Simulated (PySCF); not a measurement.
Computed with PBE-D3(BJ)/def2-TZVP (PySCF). All species are isolated molecules in the gas phase. One relaxed conformer stands for a flexible species; it need not be the lowest. Excitations are Tamm–Dancoff values on a coarser integration grid. The basis has no diffuse functions, so Rydberg states are missing or too high.

Reference species (SMILES): `S=CCS` (S–C–C–S torsion 113°, C–C–S–H torsion 76°) (neutral, multiplicity 1).

```yaml
HOMO: -5.38 eV
S1–T1 gap (TDA): 0.54 eV
S1 excitation (TDA): 2.29 eV
```

Changed species: `S/C=C\S` (H–S–C–C torsion 180°, C–C–S–H torsion -180°).

Task: Predict the effect on the HOMO, S1–T1 gap (TDA) and S1 excitation (TDA).

Result: the HOMO increases by 0.45 eV, to -4.93 eV; the S1–T1 gap (TDA) falls by 0.29 eV, to 0.25 eV; the S1 excitation (TDA) goes up by 1.42 eV, to 3.71 eV.
